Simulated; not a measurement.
Program: an electronic-structure code.

The input (input.yaml):

```yaml
crystal:
  periodic: [false, false, false]
  atoms:
    - { symbol: B, position_ang: [0.207867, -1.206049, 1.342517] }
    - { symbol: C, position_ang: [0.154047, -0.435669, 0.036861] }
    - { symbol: B, position_ang: [1.33503, -1.317057, -0.561276] }
    - { symbol: Cl, position_ang: [-0.532574, -1.475191, -1.36963] }
    - { symbol: C, position_ang: [0.025038, 1.033912, -0.208171] }
    - { symbol: C, position_ang: [-1.396857, 1.550151, -0.203519] }
    - { symbol: F, position_ang: [0.619633, 1.403217, -1.392898] }
    - { symbol: H, position_ang: [-0.309736, -2.28066, 1.494937] }
    - { symbol: H, position_ang: [0.83548, -0.67923, 2.233866] }
    - { symbol: H, position_ang: [2.106671, -0.82372, -1.337566] }
    - { symbol: H, position_ang: [1.595096, -2.361773, -0.000858] }
    - { symbol: H, position_ang: [0.59982, 1.497771, 0.616373] }
    - { symbol: H, position_ang: [-1.88618, 1.334736, 0.756984] }
    - { symbol: H, position_ang: [-1.973454, 1.072314, -1.009175] }
    - { symbol: H, position_ang: [0.357867, -1.106049, 1.342517] }
basis:
  gaussian: { orbitals: def2-SVP }
hamiltonian:
  xc: pbe0
neb:
  order_check: false
  images: 5
  f_tol: 0.05
  max_iterations: 8
  initial_path: idpp
  final_atoms:
    - { symbol: B, position_ang: [0.19937683, -1.20371358, 1.34216361] }
    - { symbol: C, position_ang: [0.15696168, -0.43677369, 0.03364428] }
    - { symbol: B, position_ang: [1.34001773, -1.31673442, -0.56262878] }
    - { symbol: Cl, position_ang: [-0.52519276, -1.47666436, -1.37502463] }
    - { symbol: C, position_ang: [0.02628074, 1.0329094, -0.21145959] }
    - { symbol: C, position_ang: [-1.39569313, 1.54922976, -0.1984662] }
    - { symbol: F, position_ang: [0.61444905, 1.40087799, -1.3992934] }
    - { symbol: H, position_ang: [-0.31795336, -2.2791879, 1.48968027] }
    - { symbol: H, position_ang: [0.81796544, -0.67671831, 2.23940273] }
    - { symbol: H, position_ang: [1.60118699, -2.36200062, -0.00423104] }
    - { symbol: H, position_ang: [2.11321646, -0.82022743, -1.33579092] }
    - { symbol: H, position_ang: [0.60568956, 1.49720674, 0.60958661] }
    - { symbol: H, position_ang: [-1.87579754, 1.34053976, 0.76817517] }
    - { symbol: H, position_ang: [-1.98031347, 1.06615341, -0.99502482] }
    - { symbol: H, position_ang: [-1.40209423, 2.63440224, -0.37143329] }
```

Command:

```bash
$ dft run input.yaml --threads 2 --pin off --max-ram 3072MiB --backend cpu --events-out ev --progress --plain --runs-dir out
```

Problem. Is this a sound run?

Solution. The last atom was typed 0.18 Å from the first. The program accepted the input, but its numbers aren't properties of this system. The run was cut off at its time limit.

```
WARN: NEB end point (image 0): max|allowed force component| = 1.384e3 eV/Å (the criterion of neb.relax_end_points is 1.000e-2). That is over neb.f_tol: it is no minimum, so the barrier can be far off. Relax it first
NEB end point (image 6): max|allowed force component| = 1.278e-2 eV/Å (the criterion of neb.relax_end_points is 1.000e-2)
NEB iter   1: max|band force component| = 1.226e1 eV/Å  barrier→ = 0.0000 eV  barrier← = 203.8288 eV  Δτ_max = 0.2000 Å  (226 SCF iters)
NEB iter   2: max|band force component| = 2.860e0 eV/Å  barrier→ = 0.0000 eV  barrier← = 203.8288 eV  Δτ_max = 0.2000 Å  (179 SCF iters)
Error: SIGTERM received: run cancelled behind 202 evaluations of the mean field
```

A run of the PBE0/def2-SVP path search behind this (15 atoms in its input) was stopped at its time limit after 91 s of wall time on 2 threads of Arm Neoverse N1, with a peak memory of 0.43 GiB. The host was shared, so the time is rough. The program was a development build.
